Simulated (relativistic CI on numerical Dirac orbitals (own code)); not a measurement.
# Slater and spin-orbit integrals, Mt¹⁰²⁺

Method of calculation: Dirac-Coulomb-Breit CI, orbitals from a KLI potential per configuration, model QED (radiative potential, 1s self-energy scaled to tabulated hydrogen-like ionisation energies), unscaled Slater integrals (own radial code, finite nucleus).

Slater integrals F^k, G^k are unscaled and averaged over j, outside the closed core 1s2; ζ comes from projecting the Hamiltonian with its Breit term on Σ l·s of the shell.

- 2s2 2p3: F^2(2p,2p) = 2.1992e+06, ζ(2p) = 5.1963e+07 cm⁻¹; <r>(2p) = 0.04043, <r^2>(2p) = 0.002058 (bohr units).
- 2s 2p4: F^2(2p,2p) = 2.1985e+06, G^1(2s,2p) = 2.5428e+06, ζ(2p) = 5.1966e+07 cm⁻¹; <r>(2s) = 0.04153, <r^2>(2s) = 0.002116, <r>(2p) = 0.04044, <r^2>(2p) = 0.002059 (bohr units).
- 2p5: ζ(2p) = 5.1969e+07 cm⁻¹; <r>(2p) = 0.04047, <r^2>(2p) = 0.002062 (bohr units).

Averages of the first 10 configurations, taken without configuration mixing, which lowers the lowest level and can move excited configurations by several eV; other configurations of the list can lie among them:

```csv
Configuration,Parity,States,Average energy above the lowest level (eV)
2s2 2p3,odd,20,9618.4
2s 2p4,even,30,16721.0
2p5,odd,6,23934.0
2s2 2p2 3s,even,30,31080.3
2s2 2p2 3p,odd,90,33164.0
2s2 2p2 3d,even,150,34605.2
2p4 3s,even,30,45324.3
2p4 3p,odd,90,47380.1
2s 2p3 3s,odd,80,38146.9
2p4 3d,even,150,48825.3
```

Time and hardware: the calculation behind this took 0.45 s (wall time) on one thread (processor not recorded).
